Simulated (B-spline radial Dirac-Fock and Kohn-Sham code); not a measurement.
# Ra⁵⁺: non-radiative channels of the 2s vacancy

System: the Ra⁵⁺ ion, configuration [Xe] 4f14 5d10 6s2 6p3.

Calculated with a radial atomic solver, using one-electron (LDA, Dirac) transition rates at Dirac-Fock energies. Kinetic energies are configuration averages from the vacuum level; the two-hole energies are estimated from single-hole states.

| transition | kinetic energy (eV) | width (meV) | share (%) |
| --- | --- | --- | --- |
| L1-L3M4 | 348.4 | 3440 | 25.8 |
| L1-L2N7 | 370.5 | 270 | 2.0 |
| L1-L3M5 | 501.2 | 4310 | 32.3 |
| L1-L3N1 | 2462.0 | 252 | 1.9 |
| L1-L3N4 | 3038.8 | 483 | 3.6 |
| L1-L3N5 | 3074.6 | 579 | 4.3 |
| L1-L3N6 | 3400.8 | 352 | 2.6 |
| L1-L3N7 | 3409.5 | 428 | 3.2 |
| L1-M1M3 | 10482.1 | 235 | 1.8 |
| L1-M4M5 | 12719.5 | 302 | 2.3 |

Coster-Kronig rates are the weakest part of this model and often come out 1.5 to 2.5 times too large. The listed channels hold 80 % of the non-radiative rate. Summed by principal shells, of 13.3 eV in all: LLM 58.0 %, LLN 21.7 %, LMM 10.4 %, LMN 4.4 %, LLO 3.7 %, LMO 0.8 %.
